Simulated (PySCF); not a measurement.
# Th⁵⁸⁺ (thorium, charge +58) across methods

[Ar] 3d10 4s2 4p2, high-spin 3P determinant. Calculation: PySCF 2.14, in an even-tempered Gaussian basis (17 s from 8.6 bohr⁻², ratio 2.5; 11 p from 11 bohr⁻², ratio 2.5; 7 d from 20 bohr⁻², ratio 2.5; 4 f from 53 bohr⁻², ratio 2.7; 4 g from 79 bohr⁻², ratio 2.7); no relativity, point nucleus.

```
method   E (hartree)  mean ε 4s α (eV)  mean ε 4s β (eV)  mean ε 4p α (eV)  Σ⟨r²⟩ (bohr²)   ⟨S²⟩
r2SCAN     -21640.49           -3673.3           -3655.5           -3565.5          1.023  2.001
   UHF  -21639.20342           -3711.4           -3679.2           -3595.5          1.022  2.002
   LDA     -21629.21           -3669.0           -3657.7           -3563.3          1.022  2.000
  MN15     -21643.35           -3675.3           -3661.0           -3579.9          1.023  2.000
   PBE     -21639.75           -3669.5           -3657.1           -3563.4          1.022  2.000
revPBE     -21640.26           -3669.4           -3656.2           -3563.5          1.022  2.000
  PBE0     -21640.07           -3680.3           -3663.1           -3571.8          1.022  2.001
```

A non-relativistic calculation at this Z misses sizeable relativistic shifts. Spin-orbit coupling is strong in this species (close to jj coupling), so the high-spin LS determinant is a model state, not a physical level.
